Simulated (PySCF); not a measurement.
# Multinuclear NMR of C$_{5}$H$_{8}$FNSi

Cartesian coordinates in Å; atom numbers follow the order of the lines, from 1:
```xyz
16

C    -0.608    1.000   -1.297
C    -0.349   -0.237   -0.439
Si   -1.626   -0.371    0.995
C     1.037   -0.210    0.127
C     1.416    0.961    0.824
N     1.697    1.922    1.382
C     1.884   -1.234    0.011
F     3.110   -1.233    0.549
H    -0.491    1.909   -0.710
H     0.087    1.044   -2.135
H    -1.620    0.977   -1.695
H    -0.433   -1.128   -1.069
H    -2.946   -0.473    0.374
H    -1.525    0.822    1.829
H    -1.307   -1.583    1.751
H     1.666   -2.156   -0.509
```

Method: GFN2-xTB geometry, GIAO PBE0/pcSseg-1 shieldings, in PySCF 2.14 (non-relativistic, in vacuum, averaged over atoms made equivalent by symmetry, fast rotation or ring inversion, single conformer).

Q: Predict the 19F NMR data.

A: 
```json
{"atoms": "F8", "environment": "vinylic fluorine", "σ (ppm)": "271.8", "δ (ppm)": "-99.2"}
```

Shieldings were converted by a linear fit to measured shifts: 19F (scatter 6.0 ppm rms, 7.0 ppm with the 5 outliers that the fit left out vs CFCl3, solution or neat liquid, with a term for F on sp3 carbon). A few per cent of atoms miss by over 2 rms, more outside the fitted compound classes.

On a 300 MHz spectrometer 19F resonates near 282.3 MHz, so 1 ppm is 282.3 Hz.

Q: Where does 29Si resonate?

A: 
```csv
atoms,environment,σ (ppm),δ (ppm)
Si3,"silicon bonded to C, 3 H",406.1,-53.8
```

Shieldings were converted by a linear fit to measured shifts: 29Si (scatter 8.9 ppm rms, 25.8 ppm with the 6 outliers that the fit left out vs TMS, solution or neat liquid). Occasional misses reach two or three times the rms, and more in compound classes unlike the fitted ones.

On a 500 MHz spectrometer 29Si resonates near 99.3 MHz, so 1 ppm is 99.3 Hz.

Q: Where does 15N resonate?

A: 
| atoms | environment | σ (ppm) | δ (ppm) |
| --- | --- | --- | --- |
| N6 | nitrile nitrogen | -68.1 | -85.3 |

Shieldings were converted by a linear fit to measured shifts: 15N: δ = -148.07 − 0.921σ (rms 6.3 ppm, 71 shifts vs CH3NO2, solution or neat liquid). A few per cent of atoms miss by over 2 rms, more outside the fitted compound classes.

On a 400 MHz spectrometer 15N resonates near 40.5 MHz, so 1 ppm is 40.5 Hz.

The PBE0/pcSseg-1 NMR shielding run behind this (16 atoms in its input) needed 30 s of wall time on one thread of Arm Neoverse V1, with a peak memory of 0.88 GiB. The host was shared with other jobs.
